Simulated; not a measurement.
Gas-phase electronic energies from the program, PBE0-D4/def2-TZVP geometries. CBS: MP2 limit from def2 TZ/QZ plus the TZ coupled-cluster correction, frozen cores. DFT in def2-TZVPP. B3LYP here is the variant with VWN-RPA as its local correlation; programs differ in this. One conformer a species, not always the lowest.

`CC1([SiH3])BC1` + `NCCS` → `NCC([SiH3])S` + `CC1BC1`  (formal exchange of groups at the Si–C bond)

```tsv
level	ΔE (kJ/mol)	difference from CCSD(T)/CBS
PBE-D4	17.9	-0.8
r2SCAN-D4	18.9	0.2
PBE0-D4	18.0	-0.7
B3LYP-D4	17.5	-1.2
ωB97X-V	17.0	-1.7
ωB97M-V	16.2	-2.5
B2PLYP	19.6	0.9
PBE	19.5	0.8
r2SCAN	19.2	0.5
PBE0	19.4	0.7
B3LYP	20.1	1.4
HF/def2-TZVPP	20.4	1.7
MP2/def2-TZVPP	19.3	0.6
SCS-MP2/def2-TZVPP	19.2	0.5
CCSD/def2-TZVPP	18.3	-0.4
CCSD(T)/def2-TZVPP	18.4	-0.3
HF/def2-QZVPP	20.9	2.2
MP2/def2-QZVPP	19.8	1.1
SCS-MP2/def2-QZVPP	19.7	1.0
HF/CBS(def2)	21.0	2.3
MP2/CBS(def2)	19.7	1.0
CCSD/CBS(def2)	18.7	0.0
CCSD(T)/CBS	18.7	0
```

Largest T1 diagnostic among the species: 0.011.

CCSD(T)/CBS has its own doubt, a few kJ/mol and more with outer-core shells, so smaller differences from it don't rank the levels.

Wall-clock times of runs on species here (11 to 14 atoms): PBE-D4/def2-TZVPP single point (4 runs), 3.1 to 5.5 s each; CCSD(T)/def2-TZVPP single point (4 runs), 2.6 to 7.1 min each. They ran on 2 to 4 threads of various AMD EPYC, Arm Neoverse and Intel Xeon processors. The hosts were shared with other jobs. The program was a development build.
